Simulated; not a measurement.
## A barrier at the coupled-cluster level

Start structure (CH$_{4}$BBr, closed shell), relaxed at PBE0-D4/def2-TZVP:

```
7
angstrom
B 0.5064 -0.2402 0.5954
Br 2.1018 -1.1502 0.0642
C -0.5281 0.2619 -0.4380
H -0.6682 1.3423 -0.3068
H 0.3765 -0.0938 1.7718
H -1.5065 -0.1781 -0.2073
H -0.2819 0.0582 -1.4796
```

The step: CH₄BBr ([CH3][BH][Br]) → CH₃B ([BH][CH2]) + HBr; bonds formed: Br2–H4; bonds broken: B1–Br2, C3–H4. Computed with an electronic-structure code (basis: def2-TZVPP and def2-QZVPP); correlated methods freeze the cores. Filled d shells of the heavier atoms are correlated. The def2 sets are not built for correlating such inner shells, so the correlated values are less sure here. Extrapolation: Hartree–Fock as exp(−7.88 √X), correlation as X^−2.97. Energies below are by CCSD(T) at an estimated basis limit (MP2 extrapolated from triple and quadruple zeta, plus CCSD(T) − MP2 in triple zeta).

What are the electronic barrier and the energy of the step, from the start structure to the end structure? (Judge from chemistry; the value comes from the calculation.)

The calculation gives: Barrier 295.1 kJ/mol; step energy 278.2 kJ/mol (uphill); reverse barrier, their difference, 17.0 kJ/mol. Barrier and step energy count from the start structure, the reverse barrier from the end structure.

The saddle point: One imaginary mode of 160i cm⁻¹.
| pair | start (Å) | saddle (Å) | end (Å) |
| --- | --- | --- | --- |
| Br2–H4 | 3.74 | 1.49 | 1.45 |
| B1–Br2 | 1.91 | 2.62 | 3.89 |
| C3–H4 | 1.10 | 2.10 | 2.14 |

Zero-point energy (harmonic, PBE0-D4): ZPE is 129.3 kJ/mol at the start and 110.8 kJ/mol at the saddle, so the barrier goes from 295.1 to 276.7 kJ/mol.

T1 diagnostic: at most 0.011.

Labels in which every atom is bracketed show which atoms are joined, not bond orders.

For scale, one of the runs: CCSD(T)/def2-TZVPP, 166 basis functions, launched by `dft run in.yaml --threads 2 --pin off --events-out ev --progress --plain --max-ram 4352MiB`. Time: 20 s of wall clock on 2 CPU threads of an Intel Xeon 6975P-C; the host was shared. Peak host memory: 1.5 GiB.
